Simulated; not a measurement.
Consider the ligand exchange at a Ge–N bond: `[NH2][Ge][OH]` + CH₃SH → `C[S][Ge][OH]` + NH₃.

Program: an electronic-structure code. Geometries: PBE0-D4/def2-TZVP. ΔE: electronic, gas phase. CCSD(T)/CBS is the MP2 limit (def2-TZVPP, def2-QZVPP) plus CCSD(T) − MP2 in def2-TZVPP, frozen cores. This one scheme is used for every species. DFT in def2-TZVPP. For Ge outer-core shells are correlated without core-valence functions, which leaves a few kJ/mol of doubt a bond. Scalar relativity is left out up to krypton. Each species was taken in one conformer, which may not be the lowest.

`[NH2][Ge][OH]`:

Cartesian coordinates in Å:
```
N 0.218 0.862 -0.378
Ge 1.006 -0.289 0.805
O -0.227 -1.591 0.809
H 0.659 1.735 -0.626
H -0.662 0.739 -0.857
H -0.995 -1.456 0.248
```

CH₃SH:

Cartesian coordinates in Å:
```
C -0.299 0.389 -0.029
S 0.423 -1.068 0.758
H 0.452 1.156 -0.214
H -1.031 0.783 0.675
H -0.811 0.131 -0.955
H 1.267 -1.391 -0.234
```

`C[S][Ge][OH]`:

Cartesian coordinates in Å:
```
C -1.122 0.881 0.677
S -0.533 -0.498 -0.344
Ge 1.679 -0.190 -0.194
O 2.206 -1.562 -1.208
H -1.753 1.530 0.072
H -1.703 0.487 1.510
H -0.287 1.464 1.071
H 1.512 -2.111 -1.584
```

NH₃:

Cartesian coordinates in Å:
```
N 0.021 0.112 -0.258
H 0.674 0.536 0.390
H -0.906 0.234 0.132
H 0.212 -0.882 -0.264
```

```
             level  ΔE (kcal/mol)  difference from CCSD(T)/CBS
         r2SCAN-D4          -10.3                         -1.0
           PBE0-D4          -10.7                         -1.4
           ωB97X-V           -7.6                          1.7
            B2PLYP           -8.5                          0.8
               PBE          -10.7                         -1.4
              PBE0          -10.0                         -0.7
     HF/def2-TZVPP           -5.8                          3.5
    MP2/def2-TZVPP           -9.0                          0.3
SCS-MP2/def2-TZVPP           -7.7                          1.6
CCSD(T)/def2-TZVPP           -8.3                          1.0
     HF/def2-QZVPP           -5.6                          3.7
    MP2/def2-QZVPP           -9.5                         -0.2
SCS-MP2/def2-QZVPP           -8.2                          1.1
      HF/CBS(def2)           -5.6                          3.7
     MP2/CBS(def2)           -9.9                         -0.6
    CCSD/CBS(def2)           -8.3                          1.0
       CCSD(T)/CBS           -9.3                            0
```

Largest T1 diagnostic among the species: 0.014.

In def2-TZVPP, CCSD(T) changes the Hartree–Fock value by −2.5 kcal/mol (the triples alone add −0.9 kcal/mol) and MP2 changes it by −3.2 kcal/mol. From PBE to PBE0 (25 % exact exchange), in def2-TZVPP and without D4, ΔE moves by +0.8 kcal/mol. The D4 term adds −1.3 kcal/mol with B3LYP and −0.7 kcal/mol with PBE0; it sums over pairs of atoms, weighted by their polarisabilities, and B3LYP, whose exchange is more repulsive, gets the larger term.

B3LYP here is the variant with VWN-RPA as its local correlation; programs differ in this.

CCSD(T)/CBS has its own doubt, a few kJ/mol and more with outer-core shells, so smaller differences from it don't rank the levels.

Wall times of runs on species here (4 to 8 atoms): PBE0-D4/def2-TZVPP single point (4 runs), 0.35 to 7.5 s each on 2 to 4 threads; r2SCAN-D4/def2-TZVPP single point (4 runs), 0.65 to 11 s each on 2 to 4 threads; CCSD(T)/def2-TZVPP single point (4 runs), 1.4 to 16 s each on 2 to 4 threads, plus one NVIDIA H100 GPU for one of the runs; PBE0-D4/def2-TZVP relaxation (4 runs), 2.4 to 24 s each on 2 to 4 threads, plus one NVIDIA H100 GPU for one of the runs; PBE0-D4/def2-TZVP vibrational analysis (3 runs), 7.5 to 29 s each on 2 to 4 threads; CCSD(T)/def2-QZVPP single point (3 runs), 10 to 15 s each on 2 to 4 threads, plus one NVIDIA H100 GPU for one of the runs. They ran on various AMD EPYC, Arm Neoverse and Intel Xeon processors. The hosts and some GPUs were shared, so the times are rough. The program was a development build.
